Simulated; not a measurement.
All-electron atom: Og0.25+ in [Rn] 5f14 6d9.75 7s2 7p6 (fractional occupations, a model configuration). Method: Dirac Kohn-Sham, PBEsol, spin-unpolarised, spherical densities, point nucleus; open shells are shared between the two j in proportion to 2j + 1; computed with a radial shooting solver on a logarithmic mesh with Libxc functionals.

X-ray form factor f0, the Fourier transform of the density (f0(0) = 117.75):

sin(theta)/lambda (1/angstrom)  f0 (electrons)
0.05                                   116.075
0.1                                    111.778
0.15                                   106.271
0.2                                    100.578
0.25                                    95.131
0.3                                     90.041
0.4                                     80.932
0.5                                     73.125
0.6                                     66.443
0.8                                     55.747
1                                       47.726
1.25                                    40.384
1.5                                     35.029
2                                       27.228

The calculation behind this took 0.32 s of wall time on one thread (processor not recorded).
